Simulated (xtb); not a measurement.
Someone meant to run xtb with GFN2-xTB on BF, charge +1, doublet, at a GFN2-xTB geometry (a state made from the parent by changing its charge; the spin is typed, not shown lowest).

Here is a job for xtb.
```
$ xtb mol.xyz --gfn 2 --chrg 1 --uhf 1 --json

# file mol.xyz
1

B    -0.00000000   -0.00000000   -0.77001619
F     0.00000000    0.00000000    0.42778677
```

It wrote (shortened):

```
 231     -0.1581771  0.144724E+00  0.199E+01    0.00       0.0  T
 232     -0.3028736 -0.144697E+00  0.137E+01    1.42       1.4  T
 233     -0.3029013 -0.276414E-04  0.109E+01    0.49       0.5  T
 234     -0.1581777  0.144724E+00  0.199E+01    0.00       0.0  T
 235     -0.3028737 -0.144696E+00  0.137E+01    1.42       1.4  T
 236     -0.3029015 -0.278367E-04  0.109E+01    0.49       0.5  T
 237     -0.1581786  0.144723E+00  0.199E+01    0.00       0.0  T
 238     -0.3028737 -0.144695E+00  0.137E+01    1.42       1.4  T
 239     -0.3029018 -0.281270E-04  0.109E+01    0.49       0.5  T
 240     -0.1581799  0.144722E+00  0.199E+01    0.00       0.0  T
 241     -0.3028738 -0.144694E+00  0.137E+01    1.42       1.4  T
 242     -0.3029023 -0.285585E-04  0.109E+01    0.49       0.5  T
 243     -0.1581819  0.144720E+00  0.199E+01    0.00       0.0  T
 244     -0.3028739 -0.144692E+00  0.137E+01    1.42       1.4  T
 245     -0.3029031 -0.291999E-04  0.109E+01    0.49       0.5  T
 246     -0.1581848  0.144718E+00  0.199E+01    0.00       0.0  T
 247     -0.3028740 -0.144689E+00  0.137E+01    1.42       1.4  T
 248     -0.3029042 -0.301534E-04  0.109E+01    0.49       0.5  T
 249     -0.1581892  0.144715E+00  0.199E+01    0.00       0.0  T
 250     -0.3028742 -0.144685E+00  0.137E+01    1.42       1.4  T

   *** convergence criteria cannot be satisfied within 250 iterations ***

         #    Occupation            Energy/Eh            Energy/eV
      -------------------------------------------------------------
         1        2.0000           -0.9444216             -25.6990 (HOMO)
         2                         -0.8921657             -24.2771 (LUMO)
         3                         -0.8921649             -24.2770
         4                         -0.8921649             -24.2770
      -------------------------------------------------------------
                  HL-Gap            0.0522559 Eh            1.4220 eV
             Fermi-level           -0.9187684 Eh          -25.0010 eV

ERROR STOP

Error termination. Backtrace:

########################################################################
[ERROR] Program stopped due to fatal error
-3- Single point calculation terminated
-2- xtb_calculator_singlepoint: Electronic structure method terminated
-1- scf: Self consistent charge iterator did not converge
########################################################################

abnormal termination of xtb
```

Q: What went wrong, and how is it mended?

A: The first line of the XYZ file counts one atom too few. The run doesn't converge: `-1- scf: Self consistent charge iterator did not converge`. Mend: give the true count.
```diff
 # file mol.xyz
-1
+2
```
The mended run converges to -5.30753 Eh.
